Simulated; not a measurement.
Question: The mean radii <r> (bohr) of the occupied orbitals of an atom or ion are listed with their occupations. Method: Dirac Kohn-Sham, LB94 model potential, spin-unpolarised, spherical densities, finite nucleus; Fermi nuclear charge, rms radius of each element as measured or else 0.836 A^(1/3) + 0.57 fm; computed with a radial shooting solver on a logarithmic mesh with Libxc functionals.

orbital  occ.      <r>
1s1/2       2  0.01161
2s1/2       2  0.04774
2p1/2       2  0.03792
2p3/2       4  0.04962
3s1/2       2   0.1249
3p1/2       2   0.1163
3p3/2       4   0.1370
3d3/2       4   0.1173
3d5/2       6   0.1232
4s1/2       2   0.2669
4p1/2       2   0.2628
4p3/2       4   0.3004
4d3/2       4   0.2917
4d5/2       6   0.3019
4f5/2       6   0.2794
4f7/2       8   0.2841

Name the element and its charge. Open shells, if any, fill j = l - 1/2 first.

Answer: Z = 102, nobelium, charge +42: No42+ in [Kr] 4d10 4f14. The 1s radius gives Z: for a bare nucleus <r> = (2 gamma + 1)/(2Z) with gamma = sqrt(1 - (Z/c)^2), 0.01145 bohr for Z = 102, and screening makes it slightly larger (0.01161 here). The occupations add up to 60, and the charge is Z minus that.

The calculation behind this needed 0.13 s (wall time) on one thread (processor not recorded).
